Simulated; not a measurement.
Program: an electronic-structure code. Geometries: PBE0-D4/def2-TZVP. ΔE: electronic, gas phase. CCSD(T)/CBS adds triple-zeta CCSD(T) − MP2 to the extrapolated MP2 energy (def2 sets, frozen cores). DFT in def2-TZVPP. B3LYP here is the variant with VWN-RPA as its local correlation; programs differ in this. One conformer a species, not always the lowest.

Reaction (redistribution): `C=N[SiH2]O[SiH3]` + `C[SiH2]C[SiH2]O` → `O[SiH2][SiH2]O[SiH3]` + `C=NC[SiH2]C`

```
             level  ΔE (kcal/mol)  difference from CCSD(T)/CBS
            PBE-D4           27.2                         -6.5
         r2SCAN-D4           32.1                         -1.6
          B3LYP-D4           31.3                         -2.4
            B2PLYP           33.3                         -0.4
               PBE           27.3                         -6.4
            r2SCAN           32.1                         -1.6
              PBE0           29.9                         -3.8
     HF/def2-TZVPP           36.7                          3.0
    MP2/def2-TZVPP           35.8                          2.1
SCS-MP2/def2-TZVPP           35.1                          1.4
   CCSD/def2-TZVPP           33.9                          0.2
CCSD(T)/def2-TZVPP           33.3                         -0.4
     HF/def2-QZVPP           37.0                          3.3
    MP2/def2-QZVPP           36.2                          2.5
      HF/CBS(def2)           37.1                          3.4
    CCSD/CBS(def2)           34.3                          0.6
       CCSD(T)/CBS           33.7                            0
```

Largest T1 diagnostic among the species: 0.013.

From PBE to PBE0 (25 % exact exchange), in def2-TZVPP and without D4, ΔE moves by +2.6 kcal/mol. In def2-TZVPP, CCSD(T) changes the Hartree–Fock value by −3.4 kcal/mol (the triples alone add −0.6 kcal/mol) and MP2 changes it by −0.9 kcal/mol.

CCSD(T)/CBS has its own doubt, a few kJ/mol and more with outer-core shells, so smaller differences from it don't rank the levels.

Wall times of runs on species here (12 to 15 atoms): PBE-D4/def2-TZVPP single point (4 runs), 1.8 to 3.8 s each on 2 to 4 threads, plus one NVIDIA H100 GPU for one of the runs; CCSD(T)/def2-TZVPP single point (4 runs), 4.2 s to 6 min each on 2 to 4 threads, plus one NVIDIA H100 GPU for one of the runs. They ran on various AMD EPYC and Arm Neoverse processors. The hosts and some GPUs were shared, so the times are rough. The program was a development build.
